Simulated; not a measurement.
Reactions of CH9BGeSi, SMILES `B[SiH2][CH2][GeH3]`.

Calculated with an electronic-structure code (gas phase, PBE0-D4/def2-TZVP geometries, no zero-point term in ΔE). CCSD(T)/CBS is the MP2 limit (def2-TZVPP, def2-QZVPP) plus CCSD(T) − MP2 in def2-TZVPP, frozen cores. This one scheme is used for every species. DFT in def2-TZVPP. For As, Ge outer-core shells are correlated without core-valence functions, which leaves a few kJ/mol of doubt a bond. Scalar relativity is left out up to krypton. Each species was taken in one conformer, which may not be the lowest. Close contacts that the SMILES don't draw, and that count in the energies: F···B 1.84 Å in `B[SiH2][SiH2]CF`.

| reaction | CCSD/CBS(def2) (eV) | PBE-D4 (eV) | HF/CBS(def2) (eV) | PBE0-D4 (eV) |
| --- | --- | --- | --- | --- |
| `B[SiH2][CH2][GeH3]` + `C[SiH2]BO` → `BB[SiH2]C` + `O[SiH2][CH2][GeH3]` | 0.10 | 0.12 | 0.08 | 0.12 |
| `B[SiH2][CH2][GeH3]` + `[CH3][AlH][SH]` → `[CH3][AlH][S][GeH3]` + `B[SiH2]C` | -0.58 | -0.63 | -0.66 | -0.64 |
| `B[SiH2][CH2][GeH3]` + `C[AsH]C` → `B[SiH2][AsH]C` + `C[CH2][GeH3]` | -0.09 | -0.22 | -0.02 | -0.18 |
| `B[SiH2][CH2][GeH3]` + `CB(O)[SiH3]` → `B[SiH2]B(C)[SiH3]` + `O[CH2][GeH3]` | 2.71 | 2.47 | 2.77 | 2.57 |
| `B[SiH2][CH2][GeH3]` + `C=N` → `B[SiH2]N=C` + `[CH3][GeH3]` | -0.34 | -0.34 | -0.49 | -0.33 |
| `B[SiH2][CH2][GeH3]` + `O[SiH2]C#C[SiH3]` → `O[SiH2]C#[C][GeH3]` + `B[SiH2]C[SiH3]` | 0.08 | 0.06 | 0.04 | 0.05 |
| `B[SiH2][CH2][GeH3]` + `B[SiH2]CF` → `B[SiH2][SiH2]CF` + `B[CH2][GeH3]` | -0.61 | -0.91 | -0.22 | -0.82 |
| `B[SiH2][CH2][GeH3]` + `O[CH2][GeH3]` → `O[SiH2][CH2][GeH3]` + `B[CH2][GeH3]` | -2.63 | -2.44 | -2.62 | -2.52 |
| `B[SiH2][CH2][GeH3]` + `CSBS` → `CS[BH][GeH3]` + `B[SiH2]CS` | 1.25 | 1.21 | 1.29 | 1.24 |
| `B[SiH2][CH2][GeH3]` + NH₃ → `B[SiH2]CN` + GeH₄ | 0.93 | 0.82 | 0.76 | 0.85 |

(1) Give the CCSD(T)/CBS values in the same order. (Estimate.)

Largest T1 diagnostic: 0.015, for `B[SiH2]B(C)[SiH3]`.

## Answers

(1) The program gave: 0.12, -0.58, -0.10, 2.69, -0.32, 0.08, -0.70, -2.64, 1.25, 0.95 eV.

Wall times of runs on species here (4 to 15 atoms): PBE-D4/def2-TZVPP single point (28 runs), 0.8 to 7.5 s each on 2 to 4 threads; CCSD(T)/def2-QZVPP single point (5 runs), 10 to 33 s each on 2 threads, plus one NVIDIA H100 GPU for 2 of the runs; PBE0-D4/def2-TZVP relaxation (28 runs), 2.4 s to 2.7 min each on 2 to 4 threads; CCSD(T)/def2-TZVPP single point (28 runs), 1.6 s to 11 min each on 2 to 4 threads. They ran on various AMD EPYC, Arm Neoverse and Intel Xeon processors (where recorded). Some hosts and some GPUs were shared with other jobs. The program was a development build.
